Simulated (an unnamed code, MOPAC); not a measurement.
## Errors in the atomisation enthalpy at 298 K

10 molecules holding an element from Na to Cl; the atomisation enthalpy at 298 K in kJ/mol, computed less measured. Shapes, held fixed at every level: PBE0-D4/def2-TZVP. Thermal terms are harmonic and unscaled (PBE0-D4/def2-TZVP); the spin-orbit lowering of the free atoms is taken from their spectra. Programs: unnamed code, MOPAC 23.2.5. Measured values: Active Thermochemical Tables, CRC Handbook of Chemistry and Physics, NIST-JANAF tables.

Levels: A = PM7; B = HF/def2-SVP; C = PBE-D4/def2-TZVPP; D = B2PLYP/def2-TZVPP.

```tsv
molecule	from tabulated heats	A	B	C	D
BClF2 (chlorodifluoroborane)	1736	+6	-390	+60	-11
SOF2 (thionyl fluoride)	1229	-11	-773	+148	+11
PF3 (phosphorus trifluoride)	1513	+38	-649	+43	-32
CClF3 (SMILES FC(F)(F)Cl)	1787	-5	-639	+116	-33
CH3Cl (SMILES CCl)	1575	-14	-416	+22	-21
SiCl4 (silicon tetrachloride)	1598	-75	-473	+26	-57
SiH3Cl (chlorosilane)	1367	-22	-336	-26	-22
SF4 (sulfur tetrafluoride)	1358	-34	-887	+133	-34
Si(CH3)F3 (methyltrifluorosilane)	3292	-8	-851	+60	-2
SiH3(SiH3) (disilane)	2128	-20	-499	-30	-14
```

Q: Sum up the errors.

A: 
```tsv
level	kind	mean error	mean absolute error	worst case
PM7	semi-empirical	-14.5	23.3	SiCl4
HF/def2-SVP	Hartree–Fock	-591.3	591.3	SF4
PBE-D4/def2-TZVPP	GGA	+55.2	66.4	SOF2
B2PLYP/def2-TZVPP	double hybrid	-21.5	23.7	SiCl4
```

On this set PM7 has the smallest mean absolute error and HF/def2-SVP the largest. PM7 is too low in 8 of 10; HF/def2-SVP is too low in 10 of 10; PBE-D4/def2-TZVPP is too high in 8 of 10; B2PLYP/def2-TZVPP is too low in 9 of 10. The heats of PF3, SiH3Cl come from older tables and can be uncertain by 10 kJ/mol or more. The tabulated values of BClF2, SOF2, SF4, Si(CH3)F3, SiH3(SiH3) are in doubt (older tables, estimates, or at odds with other calculations) and kept here. Over the 5 molecules whose values aren't doubted the mean absolute errors are A 30.8; B 502.6; C 46.6; D 33.0. The smallest two are near a tie. Hartree–Fock lacks correlation and underbinds. NDDO methods were fitted to heats of formation, often of these very molecules. The set is small.

Cost: 50 timed runs behind this (inputs of 4 to 8 atoms), on various Arm Neoverse and Intel Xeon processors (where recorded). Among them: PBE-D4/def2-TZVPP single point in the unnamed code (10 runs), 0.65 to 2.4 s each on 2 threads; PBE0-D4/def2-TZVP vibrational analysis in the unnamed code (10 runs), 10 to 97 s each on 2 threads. The times give a sense of scale, and aren't a controlled comparison. Some hosts were shared, and the unnamed code was a development build.
